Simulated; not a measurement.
All-electron atom: the promethium ion Pm2+ in [Xe] 4f5 (the NIST ground configuration).

Calculated with a radial shooting solver on a logarithmic mesh with Libxc functionals: scalar-relativistic Kohn-Sham, LDA (Slater exchange, VWN5 correlation), spin-polarised, spherical densities, point nucleus; open shells are filled with parallel spins first (spin-orbit coupling, left out, can overturn this in heavy ions).

Energy parts (hartree):
| part | energy |
|---|---|
| total | -10013.0536 |
| kinetic | 10677.9845 |
| electron-nucleus | -24326.9687 |
| Hartree | 3857.4008 |
| exchange-correlation | -221.4702 |

Orbitals (lengths in bohr, moments of r in powers of bohr; r(max) is where P^2 peaks):
\begin{tabular}{lrrrrr}
orbital & occ. & eigenvalue (hartree) & r(max) & <r> & <1/r> \\ \hline
1s up & 1 & -1653.454 & 0.01480 & 0.02320 & 67.37 \\
1s down & 1 & -1653.454 & 0.01480 & 0.02320 & 67.37 \\
2s up & 1 & -269.2531 & 0.08387 & 0.09903 & 15.58 \\
2s down & 1 & -269.2514 & 0.08387 & 0.09902 & 15.58 \\
2p up & 3 & -240.6095 & 0.06763 & 0.08713 & 14.66 \\
2p down & 3 & -240.6083 & 0.06763 & 0.08713 & 14.66 \\
3s up & 1 & -59.07445 & 0.2389 & 0.2609 & 5.686 \\
3s down & 1 & -59.01913 & 0.2388 & 0.2608 & 5.690 \\
3p up & 3 & -50.08002 & 0.2340 & 0.2591 & 5.369 \\
3p down & 3 & -50.02519 & 0.2339 & 0.2589 & 5.373 \\
3d up & 5 & -37.71793 & 0.1917 & 0.2364 & 5.098 \\
3d down & 5 & -37.67490 & 0.1916 & 0.2362 & 5.101 \\
4s up & 1 & -12.15529 & 0.5522 & 0.5934 & 2.388 \\
4s down & 1 & -12.01921 & 0.5519 & 0.5933 & 2.388 \\
4p up & 3 & -9.20284 & 0.5763 & 0.6285 & 2.198 \\
4p down & 3 & -9.06685 & 0.5760 & 0.6284 & 2.198 \\
4d up & 5 & -5.03222 & 0.6028 & 0.6890 & 1.924 \\
4d down & 5 & -4.89739 & 0.6024 & 0.6896 & 1.923 \\
4f up & 5 & -0.60779 & 0.6367 & 1.016 & 1.325 \\
4f down & 0 & -0.49278 & 0.6395 & 1.080 & 1.281 \\
5s up & 1 & -2.06076 & 1.284 & 1.431 & 0.9265 \\
5s down & 1 & -1.98061 & 1.294 & 1.448 & 0.9135 \\
5p up & 3 & -1.34432 & 1.456 & 1.669 & 0.7831 \\
5p down & 3 & -1.28244 & 1.474 & 1.698 & 0.7673 \\
\end{tabular}

The highest occupied level is 4f up at -16.539 eV. Summed over all electrons, <r^2> = 41.22 bohr^2, which gives a Langevin (diamagnetic) susceptibility term of -32.6 x 10^-6 cm^3/mol. For comparison, the ionisation energy in NIST's Atomic Spectra Database is 22.4 eV (semi-empirical). In exact Kohn-Sham theory the highest level is minus the ionisation energy, but local and semilocal functionals leave it too shallow, through self-interaction and a potential that decays too fast; potentials with the right tail come closer. Spin moment in Bohr magnetons: 5. The density falls to 0.001 e/bohr^3 at r = 3.55 bohr.

Run time: the run behind this needed 0.29 s (wall time) on one thread (processor not recorded).
